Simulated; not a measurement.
Gas-phase electronic energies from the program, PBE0-D4/def2-TZVP geometries. CBS: MP2 limit from def2 TZ/QZ plus the TZ coupled-cluster correction, frozen cores. Functionals use def2-TZVPP. For Se outer-core shells are correlated without core-valence functions, which leaves a few kJ/mol of doubt a bond. Scalar relativity is left out up to krypton. One conformer a species, not always the lowest.

`CB([SiH3])BS` + `Cl[SiH2][SeH]` → `CB([SiH3])Cl` + `SB[SiH2][SeH]`  (redistribution)

`CB([SiH3])BS`:

Z-matrix (Å, degrees):
```
C
B 1 1.563
H 1 1.092 2 115.6
H 1 1.104 2 103.4 3 -114.9
H 1 1.092 2 115.2 3 130.0
Si 2 2.029 1 118.1 3 24.1
B 2 1.648 1 124.5 3 -157.3
H 6 1.494 2 106.7 1 -84.5
H 6 1.492 2 111.6 1 32.5
H 6 1.489 2 114.9 1 156.2
S 7 1.778 2 124.4 1 -86.1
H 7 1.199 2 123.1 1 96.5
H 11 1.346 7 100.4 2 1.9
```

`Cl[SiH2][SeH]`:

Z-matrix (Å, degrees):
```
Si
Se 1 2.271
Cl 1 2.048 2 106.0
H 1 1.481 2 111.7 3 -118.0
H 1 1.481 2 111.8 3 118.0
H 2 1.471 1 91.4 3 179.2
```

`CB([SiH3])Cl`:

Z-matrix (Å, degrees):
```
C
B 1 1.552
H 1 1.095 2 111.1
H 1 1.099 2 107.6 3 -114.2
H 1 1.091 2 114.7 3 125.2
Si 2 2.026 1 124.7 3 45.7
Cl 2 1.759 1 119.5 3 -134.8
H 6 1.490 2 108.9 1 -113.3
H 6 1.489 2 110.6 1 128.1
H 6 1.490 2 112.4 1 6.5
```

`SB[SiH2][SeH]`:

```xyz
9

S     1.922    0.305    0.688
B     0.874   -0.436   -0.517
Si   -1.080    0.026   -0.490
Se   -1.658    1.444    1.212
H     3.095   -0.260    0.342
H     1.329   -1.194   -1.318
H    -1.902   -1.215   -0.447
H    -1.455    0.779   -1.719
H    -1.124    0.552    2.249
```

```
          level  ΔE (kJ/mol)
         B2PLYP         -1.0
CCSD/def2-TZVPP         -3.0
```

Task: What does CCSD(T)/CBS give? (An estimate is asked.)

Result: The calculation gave: -2.5 kJ/mol. The listed levels differ from it by 1.5, -0.5 kJ/mol.

Largest T1 diagnostic among the species: 0.014.

In def2-TZVPP, CCSD(T) changes the Hartree–Fock value by −14.2 kJ/mol (the triples alone add −3.2 kJ/mol) and MP2 changes it by −12.3 kJ/mol.

CCSD(T)/CBS has its own doubt, a few kJ/mol and more with outer-core shells, so smaller differences from it don't rank the levels.

Wall-clock times of runs on species here (6 to 13 atoms): PBE0-D4/def2-TZVPP single point (4 runs), 2.4 to 6.5 s each; PBE0-D4/def2-TZVP relaxation (4 runs), 13 s to 4.2 min each; CCSD(T)/def2-TZVPP single point (4 runs), 35 s to 3.4 min each; PBE0-D4/def2-TZVP vibrational analysis (3 runs), 80 s to 7.9 min each. They ran on 2 to 4 threads of Arm Neoverse V1 or Intel Xeon Platinum 8375C (where recorded). Some hosts were shared with other jobs. The program was a development build.
